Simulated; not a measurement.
C₂H₂BF (`C#CBF`) at its PBE0-D4/def2-TZVP geometry, where that method's forces vanish. Charge 0, multiplicity 1.

```xyz
6

C    -1.2171    0.6073    0.8447
C    -0.3028    0.1619    0.1963
B     0.8595   -0.4498   -0.5678
F     1.2094    0.0557   -1.7365
H    -2.0268    1.0072    1.4114
H     1.4777   -1.3822   -0.1481
```

(1) What forces (eV/Å) does r2SCAN-D4/def2-TZVPP give on these atoms in the Gaussian-basis code of the program? (Estimate.)

Answers

(1) The calculation gave: 
```
C1  -0.299  0.142  0.217
C2   0.286 -0.136 -0.209
B3  -0.078 -0.075  0.211
F4   0.054  0.074 -0.176
H5   0.044 -0.020 -0.032
H6  -0.007  0.015 -0.011
```

Wall times of runs on this molecule (6 atoms): PBE0-D4/def2-TZVPP single point, 1.3 s; PBE0-D4/def2-TZVP vibrational analysis, 37 s. They ran on 2 threads (processor not recorded). The program was a development build.
